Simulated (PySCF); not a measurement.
MdH₄⁻, triplet: structure and spectrum

Computed with UPBE0/[Md Stuttgart RSC 1997 with ECP60, H def2-SVP], scalar-relativistic core potentials, density fitting, no spin–orbit coupling, PySCF.

The structure is a saddle point with 1 imaginary mode.

Coordinates in bohr (charge -1 multiplicity 3):
```
Md    0.0000    0.0000    0.0000
H     3.9352    0.0000    0.0000
H     0.0000    3.9352    0.0000
H    -3.9352    0.0000    0.0000
H     0.0000   -3.9352    0.0000
```

```json
{
  "Point group": "D4h",
  "Bond lengths": "Md–H 2.082 Å (×4)",
  "Bond angles": "H–Md–H 90.0° (×4), H–Md–H 180.0° (×2)",
  "Lowest empty level (α)": "1.86 eV",
  "Zero-point energy (real modes)": "36.1 kJ/mol",
  "Dipole moment about the centre of mass": "0.00 D",
  "Principal polarisabilities": "74.5, 156.5, 156.5 bohr³",
  "Principal quadrupole moments (Buckingham, traceless) about the centre of mass": "-14.32, -14.32, 28.64 D Å",
  "Spin squared ⟨S²⟩": "2.003",
  "Rotational constants": "1.929, 1.929, 0.9643 cm⁻¹",
  "Highest occupied level (α)": "-1.01 eV"
}
```

Harmonic modes (masses in u: Md 258.098, H 1.008):
```
symmetry  ω (cm⁻¹)  IR (km/mol, summed over degenerate members)
     b2u      360i                                            –
     a2u       305                                         1131
      eu       393                                          366
     b2g       506                                          0.0
     b1g       990                                          0.0
      eu      1089                                         3540
     a1g      1263                                          0.0
```

In D4h the vibrations span b2u + a2u + 2eu + b2g + b1g + a1g. The a1g, b1g, b2g, b2u modes carry no infrared intensity, as symmetry demands. With a centre of inversion only u modes can be infrared active and only g modes Raman active.

Charges (e):
```
    atom  Mulliken  Löwdin  polar tensor  spin (Mulliken)  Mayer order to Md1
     Md1      0.94    0.38          1.46             1.45                   –
H2,3,4,5     -0.48   -0.35         -0.62             0.14                0.70
```

Mulliken populations on Md1 (electrons outside its core potential): s 4.75, p 12.21, d 10.58, f 12.53.

Outer orbital energies (eV). α occupied: -4.25, -4.22, -4.22, -4.11, -3.54, -2.06, -1.01, -1.01; empty: 1.86, 1.86, 1.88, 1.88. β occupied: -3.65, -3.33, -3.33, -3.13, -3.00, -1.62, -1.18, -1.18; empty: 1.88, 1.88, 1.89, 1.89.

Only a few start shapes were tried, so a lower isomer may exist. Open d and f shells are described by one determinant, and the ground state may have another occupation or spin. The pruned grid is coarse for the open f shell: energies are uncertain by about 2 kJ/mol and soft modes are noisy. The lowest empty level of this anion is unbound, so it and the gap depend on the basis. At this level a triplet minimum of D2d symmetry lies 68 kJ/mol below this structure. The basis has no diffuse functions, which an anion would want. With an element this heavy the missing spin–orbit coupling can shift these numbers.

The final relaxation and frequency run took of the order of 7 core-minutes on a shared host.
